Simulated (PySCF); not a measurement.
CrCl2 (quintet state).
Z-matrix (Å and degrees, PBE0-D3(BJ)/def2-SVP geometry), rows numbered from 1:
```
Cr
Cl  1  2.1814
Cl  1  2.1793  2  140.15
```

The species is `[Cl][Cr][Cl]` [quintet].

Computed with UKS PBE0, IGLO-III on Cl, def2-TZVP with uncontracted s and p shells and three added tight s functions on Cr, non-relativistic, mean-field spin-orbit, GIAO (PySCF 2.14.0). Spin–spin part from the singly occupied natural orbitals, spin–orbit part to second order with van Wüllen's prefactor; DFT values of D for metal centres are rough and can miss the sign. Geometry: PBE0-D3(BJ)/def2-SVP; no solvent, vibrations or thermal averaging. The SCF solution wasn't tested for stability.

Problem. Give D and E of this S = 2 state, with their spin–spin and spin–orbit parts.

Solution. D = +1.299 cm⁻¹ and E = +0.151 cm⁻¹, with E given the sign of D (E/D = 0.12; 0 is axial, 1/3 the rhombic limit). Diagonalised alone, the spin–spin tensor gives D = -0.354, E = -0.069 and the spin–orbit tensor D = +1.226, E = +0.061 cm⁻¹; in size the spin–orbit D is 3.5 times the other. The two D values don't add up to the total, since each belongs to the principal axes of its own tensor. The Mulliken spin populations are largest on Cr1 (+4.13), Cl2 (-0.07) and Cl3 (-0.07). No atom but Cr1 exceeds +0.15.

Problem. What is D as a frequency, a field and a temperature?

Solution. D = +38.95 GHz = +1407 mT (with g_iso = 1.9776) = +1.869 K = +161.1 μeV.

Problem. How are the Ms levels ordered at zero field if E is neglected?

Solution. E(Ms) = D[Ms² − S(S+1)/3], so Ms = 0 at -2.598, Ms = ±1 at -1.299, Ms = ±2 at +2.598 cm⁻¹; the smallest |Ms| lies lowest because D is positive. With E/D = 0.12 the neglect of E is crude here.

Problem. In the same approximation, how are the levels filled at 2 K?

Solution. kT = 1.39 cm⁻¹; counting both members of each ± pair, |Ms| = 0 holds 54.6 %, |Ms| = 1 holds 42.9 %, |Ms| = 2 holds 2.6 %.

Natural occupations around the open shell: 1.984, 1.000, 1.000, 1.000, 1.000, 0.016. The unrestricted determinant has ⟨S²⟩ = 6.0431 (exact 6.0000), so spin contamination is small.

Run time: the PySCF run behind this (3 atoms in its input) took 81 s of wall time on one thread of Arm Neoverse V1, with a peak memory of 0.69 GiB. The host was shared with other jobs.
